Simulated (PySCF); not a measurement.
Symmetry of computed structures. Computed with PBE0/pcSseg-1 in PySCF (dipole) on a GFN2-xTB geometry, gas phase. The symmetry is that of the one conformer found, every atom within 0.08 Å of its image; none is proved a minimum here.

**Question.** Point group, rotor type and polarity of `[CH3:1][C:2]1=[C:3]([SiH3:4])[CH2:5][P:6]([PH2:7])[CH2:8]1` with C5–P6–P7–H 89° and -179°, C2–C3–C5–P6 16°, C3–C5–P6–P7 75°, C5–P6–C8–C2 21°, C1–C2–C8–P6 165°?

**Answer.** C1; asymmetric top; symmetry number 1; this conformer is chiral (no improper operation); dipole 1.01 D; A, B, C = 1721, 814.3, 719.7 MHz.

**Question.** `[CH3:1][CH:2]([CH3:3])[CH2:4][SiH2:5][SiH2:6][CH2:7][F:8]` with C1–C2–C4–Si5 176°, C2–C4–Si5–Si6 -45°, C4–Si5–Si6–C7 -60°, Si5–Si6–C7–F8 50°: symmetry, top, dipole?

**Answer.** C1; asymmetric top; symmetry number 1; this conformer is chiral (no improper operation); dipole 0.71 D.

**Question.** What symmetry has `[SiH3:1][C:2](=[C:3]=[S:4])[c:5]1[cH:6][cH:7][n:8][cH:9][cH:10]1` with Si1–C2–C5–C6 0°, H–Si1–C2–C3 0° (nearest H)?

**Answer.** Cs; asymmetric top; symmetry number 1; 2 operations, which sort the 17 atoms into 16 sets; dipole 2.45 D, in the ab plane, which is the mirror; A, B, C = 1596, 630.5, 454.3 MHz; heavy atoms equivalent by symmetry: none.

Run times: 3 timed runs behind this (PBE0/pcSseg-1 NMR shielding; inputs of 17 to 23 atoms) needed 24 to 57 s of wall time each, on one thread of various AMD EPYC and Arm Neoverse processors. The hosts were shared with other jobs, which can slow a run.
